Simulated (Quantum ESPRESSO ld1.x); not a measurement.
Values are calculated unless marked as measured or tabulated.
Task: The aim is the thorium ion Th2+ in [Rn] 5f1 6d1. What will ld1.x (Quantum ESPRESSO 7.5) do with this input?

```
 &input
    zed=90.0,
    iswitch=1,
    rel=2,
    dft='PBESOL',
    config='[Pd] 5f1 6d1',
    verbosity='high',
    lsmall=.true.,
    prefix='ld1',
    max_out_wfc=37,
    file_charge='ld1.rho',
 /
```

Result: Refused. The program stops in el_config with "wrong core: Pd": the cores known are He, Ne, Ar, Kr, Xe, Hg and Rn.

Output (excerpt):

```
     Program LD1 v.7.5 starts

 %%%%%%%%%%%%%%%%%%%%%%%%%%%%%%%%%%%%%%%%%%%%%%%%%%%%%%%%%%%%%%%%%%%%%%%%%%%%%%
     Error in routine el_config (1):
     wrong core: Pd
 %%%%%%%%%%%%%%%%%%%%%%%%%%%%%%%%%%%%%%%%%%%%%%%%%%%%%%%%%%%%%%%%%%%%%%%%%%%%%%

     stopping ...
```

Run on one thread of a shared host, so times are rough (Intel(R) Xeon(R) Processor @ 2.60GHz): 0.52 s of CPU time, 0.56 s wall.
